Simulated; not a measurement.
Ionisation ladder of antimony, from Sb XXIII to Sb XLIV. Each ion is in the ground configuration listed by NIST, and IE = E(next ion) - E(this ion). All-electron calculation, scalar-relativistic Kohn-Sham, exchange-only LDA, spin-polarised, spherical densities, point nucleus; open shells are filled with parallel spins first (spin-orbit coupling, left out, can overturn this in heavy ions). Program: a radial shooting solver on a logarithmic mesh with Libxc functionals.

| species | configuration | E (hartree) | IE, Delta-SCF (eV) | <r> HOMO (bohr) | IE, NIST (eV) | kind | error (eV) |
|---|---|---|---|---|---|---|---|
| Sb XXIII | [Ar] 3d10 4s1 | -6257.32708 | 695.47 | 0.685 | 693.3 | semi-emp. | +2.2 |
| Sb XXIV | [Ar] 3d10 | -6231.76906 | 1215.4 | 0.296 | 1214 | theory | +1.4 |
| Sb XXV | [Ar] 3d9 | -6187.10287 | 1288.2 | 0.292 | 1285 | theory | +3.2 |
| Sb XXVI | [Ar] 3d8 | -6139.76115 | 1362.3 | 0.288 | 1360 | theory | +2.3 |
| Sb XXVII | [Ar] 3d7 | -6089.69741 | 1437.5 | 0.285 | 1441 | theory | -3.5 |
| Sb XXVIII | [Ar] 3d6 | -6036.86887 | 1513.8 | 0.281 | 1518 | theory | -4.2 |
| Sb XXIX | [Ar] 3d5 | -5981.23786 | 1614.2 | 0.276 | 1606 | theory | +8.2 |
| Sb XXX | [Ar] 3d4 | -5921.91709 | 1695.2 | 0.273 | 1698 | theory | -2.8 |
| Sb XXXI | [Ar] 3d3 | -5859.61829 | 1777.5 | 0.270 | 1781 | theory | -3.5 |
| Sb XXXII | [Ar] 3d2 | -5794.29734 | 1860.8 | 0.267 | 1869 | theory | -8.2 |
| Sb XXXIII | [Ar] 3d1 | -5725.91386 | 1945.1 | 0.264 | 1954 | theory | -8.9 |
| Sb XXXIV | [Ar] | -5654.43286 | 2208.2 | 0.294 | 2190 | theory | +18.2 |
| Sb XXXV | [Ne] 3s2 3p5 | -5573.28458 | 2283.3 | 0.292 | 2266 | theory | +17.3 |
| Sb XXXVI | [Ne] 3s2 3p4 | -5489.37325 | 2357.6 | 0.289 | 2349 | theory | +8.6 |
| Sb XXXVII | [Ne] 3s2 3p3 | -5402.73160 | 2456.1 | 0.287 | 2428 | theory | +28.1 |
| Sb XXXVIII | [Ne] 3s2 3p2 | -5312.47182 | 2534.1 | 0.285 | 2567 | theory | -32.9 |
| Sb XXXIX | [Ne] 3s2 3p1 | -5219.34619 | 2611.2 | 0.283 | 2654 | theory | -42.8 |
| Sb XL | [Ne] 3s2 | -5123.38815 | 2819.1 | 0.291 | 2815 | theory | +4.1 |
| Sb XLI | [Ne] 3s1 | -5019.78810 | 2903.2 | 0.289 | 2900.0 | semi-emp. | +3.2 |
| Sb XLII | [Ne] | -4913.09700 | 6796.3 | 0.105 | 6714 | theory | +82.3 |
| Sb XLIII | [He] 2s2 2p5 | -4663.33601 | 7008.2 | 0.104 | 6929 | theory | +79.2 |
| Sb XLIV | [He] 2s2 2p4 | -4405.78955 | 7216.5 | 0.103 | 7167 | theory | +49.5 |

Reference values: NIST Atomic Spectra Database (exp. = measured, semi-emp. = semi-empirical, theory = theoretical value adopted there). The ionisation energy per charge of the ion left behind rises most, in proportion, at Sb XLII ([Ne]), from 70.810 to 161.82 eV. Open shells are spherical and high-spin; term and fine-structure splittings are not resolved. Spin-orbit splitting is averaged out at the scalar-relativistic level.

Time and hardware: 23 timed runs behind this took 0.06 to 0.16 s of wall time each (median 0.12 s), on one thread (processor not recorded).
